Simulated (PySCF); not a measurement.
**Does the structure fit the spectrum?**

A compound C5H13NSi gives the data below (simulated from a calculation) and was assigned the structure `CC[C@H]1C[Si@@H](N)C1`.

$^{13}$C{$^{1}$H} NMR (computed): δ 33.1 (CH3), 30.8 (CH2, 2C), 29.5 (CH3), 24.1 (CH).

$^{1}$H NMR (600 MHz, computed): δ 4.97 (m, 1H), 2.85 (s, 3H), 1.98 (m, 1H), 1.77 (m, 2H), 1.12 (d, 3H), 0.91 (m, 2H), 0.31 (br s, 1H).

[PySCF 2.14: NMR shieldings at PBE0/pcSseg-1/GIAO; geometry from GFN2-xTB; no relativistic terms; no solvent; equivalent nuclei averaged; single conformer]

Chemical shifts δ = σref − σ; TMS for $^{1}$H (σref 31.72), $^{13}$C (σref 186.93), all at this level.

**Question.** Compare with the shifts computed for the proposed structure, pairing carbons in order of shift.

**Answer.** Atom-mapped SMILES (the numbers label the heavy atoms): `[CH3:1][CH2:2][C@H:3]1[CH2:4][Si@@H:5]([NH2:6])[CH2:7]1` (H(Xn): hydrogen on atom n).

```tsv
atom	computed for proposal	given list	difference
C2	39.8	33.1	+6.7
C3	32.7	30.8	+1.9
C4	23.4	30.8	-7.4
C7	23.4	29.5	-6.1
C1	14.3	24.1	-9.8
```

The rms difference is 6.9 ppm and the largest -9.8 ppm at C1 (methyl carbon). The carbon types in order of shift don't match either: CH2, CH, CH2, CH2, CH3 for the proposal against CH3, CH2, CH2, CH3, CH in the data. The proposal doesn't fit.

**Question.** Which isomer fits?

**Answer.** SMILES CN[Si@H]1C[C@@H](C)C1.

- Carbon types of the structure: 1 × CH, 2 × CH2, 2 × CH3, leaving 2 H on heteroatoms.
- δC 33.1: methyl carbon bonded to N; deshielded by the electronegative neighbour.
- δC 29.5: methyl carbon; a saturated carbon with 1 carbon neighbour and no heteroatom attached.
- δH 2.85: hydrogen on a methyl carbon bonded to N; its carbon carries N, which withdraws density.
- δH 1.12: hydrogen on a methyl carbon; far from electronegative atoms and π systems.

Other isomers checked: CN(C)[C@@H]1CC[SiH2]1 (rms 18.7 ppm).

The data come from this structure; uniqueness wasn't tested.

OH and NH positions are those of a molecule without intermolecular hydrogen bonds; in solution they move with solvent, concentration and temperature, and exchange usually removes their couplings. Shifts are as computed. Against solution values, carbons near 30 ppm lie about +3 ppm off and those near 130 ppm about +5 ppm. Of 1211 compounds with measured shifts, 218 miss one by over three times the rms of a fit or turn the order of signals round; such compounds aren't used in these exercises. Multiplicities follow the n + 1 count of equivalent neighbours, as no J values were calculated; m marks all less simple cases, F and P coupling included.

Time and hardware: 3 timed runs behind this (PBE0/pcSseg-1 NMR shielding; inputs of 20 atoms) needed 43 s to 1.8 min of wall time each, on one thread of various Arm Neoverse and Intel Xeon processors. The hosts were shared with other jobs, which can slow a run.
